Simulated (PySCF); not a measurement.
Molecule: `InChI=1S/C4H14AsB/c1-4(2,3)6-5/h6H2,1-3,5H3`.

Mapped SMILES: `[CH3:1][C:2]([CH3:3])([CH3:4])[BH2-:5][AsH3+:6]`; H(Xn) means a hydrogen on atom n.

Geometry PBE0-D3(BJ)/def2-SVP throughout; GIAO in PySCF, gas phase, one conformer, non-relativistic; equivalent atoms averaged; functional PBE0.

For orientation, 6-31G gives these absolute shieldings σ: C1/C3/C4 166.3, C2 180.7, B5 130.2, As6 1920.0, H(As6) 28.78, H(B5) 29.76, H(C1)/H(C3)/H(C4) 31.40 ppm.

A run gave: C1/C3/C4 162.1, C2 177.6, B5 128.7, As6 1791.1, H(As6) 27.96, H(B5) 29.51, H(C1)/H(C3)/H(C4) 30.93 ppm (absolute shieldings σ).

Which basis set was used in that run?
A. pcSseg-0
B. def2-TZVP
C. aug-cc-pVDZ
D. 6-31G*

Results:

D. H(As6) tells them apart best: 6-31G* gives 27.96, pcSseg-0 gives 29.08, aug-cc-pVDZ gives 27.28, def2-TZVP gives 27.38 ppm.

Time and hardware: 5 timed runs behind this (inputs of 20 atoms) needed 11 to 66 s of wall time each (median 20 s), on one thread (processor not recorded).
